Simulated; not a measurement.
Cu4+, configuration [Ar] 3d6 4f1 (not the ground configuration). Method: non-relativistic Kohn-Sham, revPBE, spin-polarised, spherical densities, point nucleus; open shells are filled with parallel spins first; computed with a radial shooting solver on a logarithmic mesh with Libxc functionals.

Unscreened Slater integrals over Kohn-Sham orbitals (cm^-1). They are taken over the spin-up orbitals. Empty in this configuration: 4s.

| integral | value |
|---|---|
| F0(4f,4f) | 58157 |
| F2(4f,4f) | 31898 |
| F4(4f,4f) | 21168 |
| F6(4f,4f) | 15620 |
| F0(4f,3d) | 73332 |
| F2(4f,3d) | 8531.4 |
| F4(4f,3d) | 2786.8 |
| G1(4f,3d) | 3258.6 |
| G3(4f,3d) | 1856.6 |
| G5(4f,3d) | 1268.6 |
| F0(4f,3p) | 73415 |
| F2(4f,3p) | 7666.8 |
| G2(4f,3p) | 1551.6 |
| G4(4f,3p) | 1000.5 |
| F0(4f,3s) | 73436 |
| G3(4f,3s) | 1028.2 |
| F0(4f,4s) | 70192 |
| G3(4f,4s) | 16565 |
| F0(3d,3d) | 265730 |
| F2(3d,3d) | 127550 |
| F4(3d,3d) | 80306 |
| F0(3d,3p) | 269950 |
| F2(3d,3p) | 130390 |
| G1(3d,3p) | 158660 |
| G3(3d,3p) | 98210 |
| F0(3d,3s) | 272740 |
| G2(3d,3s) | 121040 |
| F0(3d,4s) | 135390 |
| G2(3d,4s) | 13772 |
| F0(3p,3p) | 276680 |
| F2(3p,3p) | 139260 |
| F0(3p,3s) | 279400 |
| G1(3p,3s) | 185300 |
| F0(3p,4s) | 136330 |
| G1(3p,4s) | 10912 |
| F0(3s,3s) | 282470 |
| F0(3s,4s) | 136670 |
| G0(3s,4s) | 8045.0 |
| F0(4s,4s) | 107600 |

Derived for the open shells (J is the average intra-shell exchange parameter used in DFT+U). 3d: Racah B = F2/49 - 5 F4/441 = 1692 cm^-1, C = 35 F4/441 = 6374 cm^-1, C/B = 3.77, F4/F2 = 0.630, J = (F2 + F4)/14 = 14850 cm^-1. 4f: F4/F2 = 0.664, F6/F2 = 0.490, J = (286 F2 + 195 F4 + 250 F6)/6435 = 2666 cm^-1.

Time and hardware: the run behind this needed 0.14 s of wall time on one thread (processor not recorded).
